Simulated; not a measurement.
Problem. All-electron atom: Es11+ in [Hg] 5f6 6p2. Calculated with a radial shooting solver on a logarithmic mesh with Libxc functionals: Dirac Kohn-Sham, PBE, spin-unpolarised, spherical densities, point nucleus; open shells are shared between the two j in proportion to 2j + 1. Some entries of the table are withheld. Estimate them.

| orbital | occ. | eigenvalue (eV) | r(max) (bohr) |
|---|---|---|---|
| 1s1/2 | 2 | -139162.1 | 0.007033 |
| 2s1/2 | 2 | -26892.94 | 0.04315 |
| 2p1/2 | 2 | -25982.03 | 0.03012 |
| 2p3/2 | 4 | -20424.36 | 0.04002 |
| 3s1/2 | 2 | -7083.398 | 0.1224 |
| 3p1/2 | 2 | -6672.384 | 0.1129 |
| 3p3/2 | 4 | -5366.938 | 0.1323 |
| 3d3/2 | 4 | -4741.715 | 0.1012 |
| 3d5/2 | 6 | -4489.455 | 0.1062 |
| 4s1/2 | 2 | -2017.051 | 0.2715 |
| 4p1/2 | 2 | -1828.532 | 0.2670 |
| 4p3/2 | 4 | -1475.428 | 0.3038 |
| 4d3/2 | 4 | -1183.645 | 0.2905 |
| 4d5/2 | 6 | -1120.696 | 0.3007 |
| 4f5/2 | 6 | -736.4448 | 0.2514 |
| 4f7/2 | 8 | -719.0503 | 0.2557 |
| 5s1/2 | 2 | -603.4851 | (1) |
| 5p1/2 | 2 | -526.2053 | 0.5647 |
| 5p3/2 | 4 | -434.2175 | 0.6373 |
| 5d3/2 | 4 | (2) | (3) |
| 5d5/2 | 6 | (4) | (5) |
| 6s1/2 | 2 | -222.6727 | 1.107 |
| 6p1/2 | 0.666667 | -195.3495 | 1.171 |
| 5f5/2 | 2.57143 | -179.1478 | (6) |
| 5f7/2 | 3.42857 | -176.5550 | (7) |
| 6p3/2 | 1.33333 | -172.7722 | 1.314 |

Solution. 
(1) 5s1/2 r(max) (bohr): 0.5529
(2) 5d3/2 eigenvalue (eV): -321.4741
(3) 5d3/2 r(max) (bohr): 0.6733
(4) 5d5/2 eigenvalue (eV): -307.3895
(5) 5d5/2 r(max) (bohr): 0.6953
(6) 5f5/2 r(max) (bohr): 0.7949
(7) 5f7/2 r(max) (bohr): 0.8074

The calculation behind this took 0.21 s of wall time on one thread (processor not recorded).
